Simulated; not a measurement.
dilithium (Li2), singlet, geometry from GFN2-xTB (such geometries of metal compounds can be far from the true shape).

Here is a job for the program.
Input:
```yaml
crystal:
  periodic: [false, false, false]
  atoms:
    - {symbol: Li, position_ang: [-0.00000000, -0.00000000, -1.14955939]}
    - {symbol: Li, position_ang: [0.00000000, 0.00000000, 1.14955939]}
basis:
  gaussian:
    orbitals: pcseg-1.json
hamiltonian:
  xc: {name: SVWN5}
```
The basis file holds pcseg-1 in the JSON format of the Basis Set Exchange.

Q: What does this run give for the total energy, number of basis functions?

A: 
```yaml
total_energy: -14.708238 Ha
number_of_basis_functions: 18
```
